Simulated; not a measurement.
The numbers below are computed, except where a source is named.
Cu10+, configuration [Ar] 3d(3/2: 1, 5/2: 0). Level of theory: Dirac Kohn-Sham, PBE, spin-unpolarised, spherical densities, finite nucleus; Fermi nuclear charge, rms radius 3.8823 fm (a radial shooting solver on a logarithmic mesh with Libxc functionals).

Spin-orbit splittings of the eigenvalues, e(l+1/2) - e(l-1/2), with zeta = 2 splitting/(2l+1) and mean radii in bohr:

shell  occ.  splitting (eV)  zeta (eV)  <r> j=l-1/2  <r> j=l+1/2
2p        6           20.50      13.66       0.2037       0.2070
3p        6           3.464      2.309       0.6455       0.6519
3d        1          0.5789     0.2316       0.6250       0.6268

Cost: the run behind this needed 0.06 s on one thread (processor not recorded).
